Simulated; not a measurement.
Lr53+, 50 electrons, occupied as [Kr] 4d10 4f4. Method: Dirac Kohn-Sham, PBE, spin-unpolarised, spherical densities, finite nucleus; open shells fill j = l - 1/2 first; Fermi nuclear charge, rms radius 5.95 fm (estimated from 0.836 A^(1/3) + 0.57 fm); computed with a radial shooting solver on a logarithmic mesh with Libxc functionals.

Radial electron density D(r) = 4 pi r^2 rho(r):

r (bohr)   D(r) (e/bohr)
0.0007009          28.59
0.0007903          33.04
0.000891           38.07
0.001005           43.72
0.001124           49.59
0.001267           56.55
0.001429           64.22
0.001611           72.60
0.001816           81.65
0.002048           91.32
0.002309           101.5
0.002603           112.0
0.002935           122.7
0.003309           133.2
0.003731           143.2
0.004207           152.4
0.004705           159.7
0.005305           166.0
0.005981           170.3
0.006744           172.2
0.007604           171.6
0.008573           168.8
0.009666           164.1
0.0109             158.5
0.01229            152.9
0.01385            148.9
0.01562            147.6
0.01761            150.3
0.01986            157.3
0.02221            167.3
0.02504            180.1
0.02824            192.5
0.03184            201.6
0.0359             204.6
0.04047            200.5
0.04563            190.5
0.05145            178.3
0.05801            169.3
0.06541            167.8
0.07375            175.0
0.08315            187.2
0.09375            196.6
0.1049             195.7
0.1182             180.2
0.1333             153.1
0.1503             124.5
0.1695             105.4
0.1911             101.1
0.2154             107.2
0.2429             112.3
0.2739             106.6
0.3088             87.46
0.3482             60.79
0.3925             35.26
0.4391             17.80
0.495              6.988
0.5582             2.182
0.6293            0.5282
0.7096           0.09637
0.8              0.01285
0.902           0.001208

D(r) has 4 maxima, at r = 0.00696, 0.0356, 0.0984, 0.245 bohr, and minima at 0.0154, 0.0628, 0.187 bohr, inside which lie 2.15, 10.80, 29.90 electrons.

Cost: the calculation behind this needed 0.12 s of wall time on one thread (processor not recorded).
